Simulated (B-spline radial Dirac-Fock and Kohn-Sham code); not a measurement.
Magnetic form factor of the 4d shell of At⁴³⁺

System: astatine as At⁴³⁺, 1s2 2s2 2p6 3s2 3p6 3d10 4s2 4p6 4d6.

The run's input, task.json:

```json
{"items": [{
  "Z": 85,
  "q": 43,
  "cfg": [[1, 0, 2], [2, 0, 2], [2, 1, 6], [3, 0, 2], [3, 1, 6], [3, 2, 10], [4, 0, 2], [4, 1, 6], [4, 2, 6]],
  "A": 210,
  "rrms": 5.5391,
  "do": ["scatter"],
  "s": [0.0, 0.05, 0.1, 0.15, 0.2, 0.25, 0.3, 0.35, 0.4, 0.45, 0.5, 0.6, 0.7, 0.8, 0.9, 1.0, 1.1, 1.2, 1.4, 1.6, 1.8, 2.0, 2.5, 3.0, 3.5, 4.0, 5.0, 6.0],
  "pz": [0, 0.1, 0.14, 0.2, 0.28, 0.4, 0.56, 0.79, 1.1, 1.6, 2.2, 3.1, 4.4, 6.2, 8.7, 12.0, 17.0, 24.0, 34.0, 48.0, 68.0],
  "hv_scatter": [8047.8, 10000, 20000, 30000, 50000, 100000, 200000, 500000]
}]}
```

Run with: `python xray_run.py task.json out`

The computed values come from a radial atomic solver: configuration-average Dirac-Fock orbitals. ⟨j_K⟩ is the integral of the 4d radial density with the spherical Bessel function j_K(4πsr), s = sin θ/λ.

| s (Å⁻¹) | ⟨j0⟩ | ⟨j2⟩ | ⟨j4⟩ |
| --- | --- | --- | --- |
| 0 | 1.0000 | 0.0000 | 0.0000 |
| 0.05 | 0.9974 | 0.0010 | 0.0000 |
| 0.1 | 0.9897 | 0.0041 | 0.0000 |
| 0.15 | 0.9770 | 0.0092 | 0.0000 |
| 0.2 | 0.9593 | 0.0161 | 0.0001 |
| 0.25 | 0.9371 | 0.0248 | 0.0002 |
| 0.3 | 0.9106 | 0.0351 | 0.0005 |
| 0.35 | 0.8800 | 0.0468 | 0.0008 |
| 0.4 | 0.8459 | 0.0597 | 0.0014 |
| 0.45 | 0.8086 | 0.0735 | 0.0022 |
| 0.5 | 0.7686 | 0.0880 | 0.0033 |
| 0.6 | 0.6825 | 0.1181 | 0.0064 |
| 0.7 | 0.5915 | 0.1478 | 0.0110 |
| 0.8 | 0.4993 | 0.1752 | 0.0173 |
| 0.9 | 0.4096 | 0.1988 | 0.0254 |
| 1 | 0.3254 | 0.2172 | 0.0351 |
| 1.1 | 0.2490 | 0.2296 | 0.0461 |
| 1.2 | 0.1820 | 0.2357 | 0.0580 |
| 1.4 | 0.0799 | 0.2294 | 0.0827 |
| 1.6 | 0.0193 | 0.2027 | 0.1048 |

Radial moments of the shell: ⟨r²⟩ = 0.1404, ⟨r⁴⟩ = 0.02883, ⟨r⁶⟩ = 0.007794 in powers of bohr.
